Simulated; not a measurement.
Reaction (cleavage of the Si–Si bond): `C[Si](F)([SiH3])S` + `C[S][Sn][OH]` → `C[S][Sn][O][SiH3]` + `C[SiH](F)S`

Calculated with an electronic-structure code (gas phase, PBE0-D4/def2-TZVP geometries, no zero-point term in ΔE). CCSD(T)/CBS is the MP2 limit (def2-TZVPP, def2-QZVPP) plus CCSD(T) − MP2 in def2-TZVPP, frozen cores. Elements past krypton have def2 core potentials. For Sn outer-core shells are correlated without core-valence functions, which leaves a few kJ/mol of doubt a bond. One conformer a species, not always the lowest.

```csv
species,CCSD/def2-TZVPP energy (Eh)
`C[Si](F)([SiH3])S`,-1117.90029
`C[S][Sn][OH]`,-726.98541
`C[S][Sn][O][SiH3]`,-1017.27671
`C[SiH](F)S`,-827.65360
```

**Question.** Work out ΔE.

**Answer.** ΔE = (-1017.27671) + (-827.65360) − (-1117.90029) − (-726.98541) = -0.04461 Eh = -1.21 eV. CCSD(T)/CBS gives -1.16 eV.

Largest T1 diagnostic among the species: 0.016.

From PBE to PBE0 (25 % exact exchange), in def2-TZVPP and without D4, ΔE moves by −0.11 eV. In def2-TZVPP, CCSD(T) changes the Hartree–Fock value by +0.28 eV (the triples alone add +0.04 eV) and MP2 changes it by +0.21 eV.

Wall-clock times of runs on species here: PBE0-D4/def2-TZVP vibrational analysis (2 runs), 81 to 93 s each. They ran on 2 to 4 threads of Intel Xeon Platinum 8259CL (where recorded). Some shared hosts; development build.
